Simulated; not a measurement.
The gradient vanishes at this geometry of [LaF2]+ (point group D∞h).

```xyz
3

La     0.0000     0.0000     0.0000
F      0.0000     0.0000     2.1241
F      0.0000     0.0000    -2.1241
```
Charge +1, spin multiplicity 1.

Task: A frequency calculation with PBE/def2-TZVP with def2 ECPs, restricted follows. What does it show?

Result: Saddle of order 2, 145i, 145i cm⁻¹. Harmonic wavenumbers (cm⁻¹): 145i, 145i, 556, 564. The lowest imaginary mode moves mainly F2, F3. Stepping along it and relaxing lowers the energy by 17.2 kcal/mol: the bonds are kept, in a shape that is bent, 108° (that point against this one: F–La 2.07 against 2.12 Å; sorted bond angles differing by up to 72°), and the point group is then C2v (minimum). Spin–orbit coupling is left out, which matters for heavy atoms.
